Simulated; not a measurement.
**Nudged elastic band run: Te₈Mo₄HF**

Input:

```yaml
crystal:
  lattice:
    - [7.1, 0.0, 0.0]
    - [-3.55, 6.14878, 0.0]
    - [0.0, 0.0, 16.15]
  atoms:
    - { symbol: Mo, position: [0.01708293, 0.03389949, 0.15475554] }
    - { symbol: Te, position: [0.3501489, 0.20009614, 0.26666168] }
    - { symbol: Te, position: [0.35031799, 0.20029075, 0.0431325] }
    - { symbol: Mo, position: [0.01512988, 0.53275825, 0.15489732] }
    - { symbol: Te, position: [0.35002597, 0.69967264, 0.26486948] }
    - { symbol: Te, position: [0.35018934, 0.70014812, 0.04380119] }
    - { symbol: Mo, position: [0.51773198, 0.03517221, 0.15484106] }
    - { symbol: Te, position: [0.85020077, 0.20004125, 0.26666695] }
    - { symbol: Te, position: [0.85026411, 0.20032077, 0.04313165] }
    - { symbol: Mo, position: [0.51789782, 0.53276016, 0.15488408] }
    - { symbol: Te, position: [0.85047902, 0.70079695, 0.26661652] }
    - { symbol: Te, position: [0.85037723, 0.70045082, 0.04316514] }
    - { symbol: F, position: [0.47501102, -0.04968564, 0.45597178] }
    - { symbol: H, position: [0.42479695, -0.15190951, 0.41230139] }
basis:
  ecutwfc: 420.0
kpoints:
  mp_grid: { grid: [2, 2, 1] }
hamiltonian:
  xc: pbe
  dispersion: d3bj
  pseudopotentials: { kind: paw, paw: { folder: soft_1 } }
scf:
  occupations: { method: fermi_dirac, width: 0.05 }
  lower_state_search: "off"
neb:
  images: 5
  f_tol: 0.03
  initial_path: idpp
  max_iterations: 54
  spring: 1.0
  final_atoms:
    - { symbol: Mo, position: [-0.01367392, -0.01573775, 0.15649916] }
    - { symbol: Te, position: [0.32147434, 0.15227893, 0.27165766] }
    - { symbol: Te, position: [0.33016061, 0.15654541, 0.04993867] }
    - { symbol: Mo, position: [-0.01072342, 0.48599788, 0.16166466] }
    - { symbol: Te, position: [0.32154965, 0.65227076, 0.27496304] }
    - { symbol: Te, position: [0.32227853, 0.65246384, 0.04864237] }
    - { symbol: Mo, position: [0.49884633, -0.01233965, 0.16166733] }
    - { symbol: Te, position: [0.8294829, 0.15787856, 0.2761904] }
    - { symbol: Te, position: [0.826739, 0.16015221, 0.04642139] }
    - { symbol: Mo, position: [0.49893044, 0.49395996, 0.16169428] }
    - { symbol: Te, position: [0.82997696, 0.65483761, 0.27599827] }
    - { symbol: Te, position: [0.82638794, 0.64885935, 0.04635427] }
    - { symbol: F, position: [0.67341444, 0.32387548, 0.37083102] }
    - { symbol: H, position: [0.66182298, -0.17770898, 0.16249292] }
  order_check: true
```

Command:

```bash
$ dft run input.yaml --threads 2 --pin off --max-ram 5120MiB --backend cpu --events-out ev --progress --plain --runs-dir out
```

Output, in part (warnings, iteration lines):

```
NEB end point (image 0): max|allowed force component| = 2.681e-2 eV/Å (the criterion of neb.relax_end_points is 1.000e-2)
NEB end point (image 6): max|allowed force component| = 2.782e-2 eV/Å (the criterion of neb.relax_end_points is 1.000e-2)
NEB iter   1: max|band force component| = 4.020e0 eV/Å  barrier→ = 5.5972 eV  barrier← = 4.3898 eV  Δτ_max = 0.2000 Å  (116 SCF iters)
NEB iter   2: max|band force component| = 2.677e0 eV/Å  barrier→ = 4.2523 eV  barrier← = 3.0449 eV  Δτ_max = 0.2000 Å  (72 SCF iters)
NEB iter   3: max|band force component| = 2.288e0 eV/Å  barrier→ = 3.2831 eV  barrier← = 2.0758 eV  Δτ_max = 0.2000 Å  (72 SCF iters)
NEB iter   4: max|band force component| = 1.121e1 eV/Å  barrier→ = 2.9849 eV  barrier← = 1.7775 eV  Δτ_max = 0.1020 Å  (64 SCF iters)
NEB iter   5: max|band force component| = 2.632e0 eV/Å  barrier→ = 2.8673 eV  barrier← = 1.6600 eV  Δτ_max = 0.2000 Å  (57 SCF iters)
NEB iter   6: max|band force component| = 1.050e0 eV/Å  barrier→ = 2.7404 eV  barrier← = 1.5331 eV  Δτ_max = 0.2000 Å  (63 SCF iters)
NEB iter   7: max|band force component| = 7.685e-1 eV/Å  barrier→ = 2.7061 eV  barrier← = 1.4987 eV  Δτ_max = 0.2000 Å  (59 SCF iters)
NEB iter   8: max|band force component| = 5.293e-1 eV/Å  barrier→ = 2.6305 eV  barrier← = 1.4231 eV  Δτ_max = 0.2000 Å  (56 SCF iters)
[... lines left out ...]
```

The forces met the threshold. The profile has 2 maxima (images 3, 5) with wells between them (image 4): this band takes more than one step, which may be the mechanism or a detour left from its start path. Neighbouring images differ by up to 2.5 eV, so the band resolves the path poorly. By the program's own check the climbing image is of a kind that is not told: the force calls were inconclusive, a negative curvature could not be distinguished from the path's own, the only one lies far off the path, or fixed occupations may fill a level only in part (lowest curvatures found: -1.15 and 0.57 eV/Å²). Limits of this set-up: coarse k mesh, slab without dipole correction.

Final band (atoms are numbered from 1 in the order of the input):

```
image  path coordinate (Å)  energy (eV)  F13–H14 (Å)  Mo1–H14 (Å)  Mo7–H14 (Å)
    0                 0.00         0.00         0.94         5.58         4.31
    1                 2.05         0.00         0.94         4.70         4.41
    2                 4.07         0.11         0.95         4.81         3.94
    3                 6.10         2.61         2.45         3.59         2.69
    4                 7.66         2.05         2.40         3.78         1.74
    5                 9.21         2.36         3.31         2.89         1.80
    6                10.76         1.21         4.87         2.00         2.02
```

Run time: 48 min on 2 threads of Arm Neoverse V2, with other jobs on the host, peak memory 2.3 GiB.
